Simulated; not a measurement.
A set of 12 reactions (redistribution), with CCSD(T)/CBS values in kJ/mol:

| reaction | ΔE |
| --- | --- |
| `COB(C)Br` + `C[N](C)[Mg][OH]` → `COB(O)Br` + `[CH3][Mg][N](C)C` | 19.9 |
| `[SeH]C1BO1` + `[SeH][InH2]` → `[SeH][SeH]` + `[InH2][CH]1BO1` | 105.8 |
| `CB(N)P` + `[SH][GeH2][Cl]` → `CB(N)Cl` + `[PH2][GeH2][SH]` | -34.6 |
| `C[SiH2]O[SiH3]` + `BC(C)(F)Cl` → `C[SiH2]O[SiH2]F` + `BC(C)Cl` | -229.4 |
| `C[SiH2]BBr` + `B[SiH2]Cl` → `BBBr` + `C[SiH2][SiH2]Cl` | -30.4 |
| `CO[Si]OC` + `OBF` → `CO[SiH]` + `COB(O)F` | 24.4 |
| `C[SiH2]BBr` + `FCS[SiH2]Cl` → `C[SiH2]SCF` + `Cl[SiH2]BBr` | -0.8 |
| `[NH2][SnH]([F])[Cl]` + `[F][Hf]([Cl])([Cl])[Cl]` → `[F][SnH]([Cl])[Cl]` + `[NH2][Hf]([F])([Cl])[Cl]` | 9.1 |
| `CN(C)P` + `O[SiH]([SiH3])[AlH][Cl]` → `O[SiH]([SiH3])P` + `C[N](C)[AlH][Cl]` | -139.5 |
| `CNB(F)[SiH3]` + `C[SiH2][GaH2]` → `CB(F)[SiH3]` + `CN[SiH2][GaH2]` | 88.3 |
| `N[Si](N)([SiH3])Cl` + `C#C[SiH](F)OC` → `N[Si](N)(F)[SiH3]` + `C#C[SiH](Cl)OC` | 3.5 |
| `C[Se][Al]([Cl])[Cl]` + `N[CH2][GeH3]` → `C[Se]CN` + `[Cl][Al]([Cl])[GeH3]` | 86.4 |

Gas-phase electronic energies from the program, PBE0-D4/def2-TZVP geometries. CCSD(T)/CBS adds triple-zeta CCSD(T) − MP2 to the extrapolated MP2 energy (def2 sets, frozen cores). This one scheme is used for every species. Functionals use def2-TZVPP. B3LYP here is the variant with VWN-RPA as its local correlation; programs differ in this. Elements past krypton have def2 core potentials. For Br, Ga, Ge, Hf, In, Mg, Se, Sn outer-core shells are correlated without core-valence functions, which leaves a few kJ/mol of doubt a bond. Scalar relativity is left out up to krypton. Each species was taken in one conformer, which may not be the lowest. Close contacts that the SMILES don't draw, and that count in the energies: Cl···B 2.08 Å in `BC(C)(F)Cl`; Cl···B 2.13 Å in `BC(C)Cl`.

Give the mean, mean absolute and largest difference (level minus CCSD(T)/CBS, kJ/mol) for: r2SCAN-D4, ωB97M-V, B2PLYP, PBE, r2SCAN, PBE0, B3LYP, HF/def2-TZVPP, CCSD/def2-TZVPP, CCSD(T)/def2-TZVPP, MP2/def2-QZVPP, HF/CBS(def2), MP2/CBS(def2), CCSD/CBS(def2). (An estimate is asked.)

The program gave:
| level | mean | mean absolute | largest |
| --- | --- | --- | --- |
| r2SCAN-D4 | -0.1 | 4.0 | 19.0 |
| ωB97M-V | -0.3 | 2.9 | 12.4 |
| B2PLYP | -0.4 | 2.1 | 7.1 |
| PBE | -0.2 | 7.8 | 30.3 |
| r2SCAN | -0.2 | 4.1 | 19.1 |
| PBE0 | -0.5 | 5.7 | 18.8 |
| B3LYP | -1.2 | 4.6 | 15.3 |
| HF/def2-TZVPP | -1.0 | 4.8 | -12.6 |
| CCSD/def2-TZVPP | -0.8 | 1.4 | -6.7 |
| CCSD(T)/def2-TZVPP | -0.2 | 2.1 | 5.3 |
| MP2/def2-QZVPP | 0.5 | 3.6 | -9.2 |
| HF/CBS(def2) | -1.2 | 4.8 | -10.6 |
| MP2/CBS(def2) | 0.6 | 4.1 | -10.6 |
| CCSD/CBS(def2) | -0.6 | 1.3 | -4.2 |

The largest T1 diagnostic in the set is 0.016, for `[InH2][CH]1BO1` (customary mark 0.02).

CCSD(T)/CBS is a level of theory with its own doubt, and the functionals carry their triple-zeta basis error, so these figures describe this set and don't rank the functionals.

Wall times of runs on species here (4 to 14 atoms): PBE0-D4/def2-TZVPP single point (47 runs), 1.1 to 14 s each on 2 to 4 threads, plus one NVIDIA H100 GPU for one of the runs; B97M-V/def2-TZVPP single point (41 runs), 3.4 to 40 s each on 2 to 4 threads, plus one NVIDIA H100 GPU for one of the runs; wB97M-V/def2-TZVPP single point (47 runs), 3.8 to 42 s each on 2 to 4 threads, plus one NVIDIA H100 GPU for one of the runs; MP2/def2-QZVPP single point (41 runs), 6.5 to 98 s each on 2 to 4 threads, plus one NVIDIA H100 GPU for 2 of the runs; PBE0-D4/def2-TZVP relaxation (47 runs), 8 s to 4 min each on 2 to 4 threads, plus one NVIDIA H100 GPU for 2 of the runs; PBE0-D4/def2-TZVP vibrational analysis (41 runs), 17 s to 11 min each on 2 to 4 threads, plus one NVIDIA H100 GPU for one of the runs. They ran on various AMD EPYC, Arm Neoverse and Intel Xeon processors (where recorded). Some hosts and some GPUs were shared, and the program was a development build.
